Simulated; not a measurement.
Input (RPA@PBE/def2-QZVPP):
A basis named .json is the Basis Set Exchange file of that set.

Input:
```yaml
crystal:
  periodic: [false, false, false]
  atoms:
    - {symbol: Cs, position_ang: [-0.00000000, -0.00000000, -0.52534792]}
    - {symbol: F, position_ang: [0.00000000, 0.00000000, 3.21045949]}
basis:
  gaussian:
    orbitals: def2-QZVPP.json
hamiltonian:
  xc: pbe
total_charge: 1
magnetization: {spin_polarized: true, initial_magnetization: 1}
correlation: {method: rpa, electrons: outside_noble_gas}
```

End of the output:

```
integrals: 0.09 GiB planned
754 factors; integrals over basis functions are off by at most 1.1e-3 eV
mean field: 0.34 GiB planned
mean field evaluation 1: about -3215.9629 eV, gradient 1.0e2 eV
mean field evaluation 2: about -3215.9619 eV, gradient 1.0e2 eV
mean field evaluation 4: about -2751.0380 eV, gradient 2.6e2 eV
mean field evaluation 8: about -3256.4117 eV, gradient 3.1e0 eV
mean field evaluation 16: about -3256.3403 eV, gradient 1.2e1 eV
mean field evaluation 32: about -3256.5388 eV, gradient 1.2e0 eV
mean field evaluation 64: about -3256.5957 eV, gradient 3.1e0 eV
mean field evaluation 96: about -3157.4338 eV, gradient 3.8e1 eV
mean field -3256.61763049 eV, -119.6784905056 hartree, gradient 8.8e-6 eV, S^2 0.751486; 9 other end points of the search recorded, 0 dependent functions left out
5 core orbitals not correlated, not the lowest: weight in the atoms' cores, before any rotation towards them, 0.998 or more for the frozen orbitals, at most 0.002 for the correlated occupied ones
reference -3241.76748017 eV, -119.1327575472 hartree; 4, 3 occupied and 110, 111 virtual orbitals, 754 factors
Total energy: -3251.91291660 eV, -119.5055954592 hartree
```
